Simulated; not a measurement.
The numbers below are computed, except where a source is named.
Ti3+, 19 electrons, occupied as [Ar] 3d1.

Level of theory: scalar-relativistic Kohn-Sham, PBEsol, spin-unpolarised, spherical densities, finite nucleus; Fermi nuclear charge, rms radius 3.5921 fm (a radial shooting solver on a logarithmic mesh with Libxc functionals).

Energy parts (eV):
total: -23152.630
kinetic: 23346.467
electron-nucleus: -54446.886
Hartree: 9039.132
exchange-correlation: -1091.343

Orbitals (lengths in bohr, moments of r in powers of bohr; <r^-3> diverges for s and p1/2):
[
 {"orbital": "1s", "occ.": "2", "eigenvalue (eV)": "-4896.350", "<r^-3>": "-"},
 {"orbital": "2s", "occ.": "2", "eigenvalue (eV)": "-570.1752", "<r^-3>": "-"},
 {"orbital": "2p", "occ.": "6", "eigenvalue (eV)": "-477.8266", "<r^-3>": "264.2"},
 {"orbital": "3s", "occ.": "2", "eigenvalue (eV)": "-94.8360", "<r^-3>": "-"},
 {"orbital": "3p", "occ.": "6", "eigenvalue (eV)": "-70.8098", "<r^-3>": "31.95"},
 {"orbital": "3d", "occ.": "1", "eigenvalue (eV)": "-34.6448", "<r^-3>": "2.602"},
 {"orbital": "4s", "occ.": "0", "eigenvalue (eV)": "-26.1645", "<r^-3>": "-"},
 {"orbital": "4p", "occ.": "0", "eigenvalue (eV)": "-20.6529", "<r^-3>": "4.740"}
]

The highest occupied level is 3d at -34.645 eV. For comparison, the ionisation energy in NIST's Atomic Spectra Database is 43.267 eV (measured). In exact Kohn-Sham theory the highest level is minus the ionisation energy, but local and semilocal functionals leave it too shallow, through self-interaction and a potential that decays too fast; potentials with the right tail come closer. The electron density at the nucleus is 8519 e/bohr^3 (large components only). Summed over all electrons, <r^2> = 12.96 bohr^2, which gives a Langevin (diamagnetic) susceptibility term of -10.3 x 10^-6 cm^3/mol.

Beside tabulated values, note that spin-unpolarised runs miss the spin-polarisation part of the exchange energy of open shells.

The run behind this needed 0.07 s (wall time) on one thread (processor not recorded).
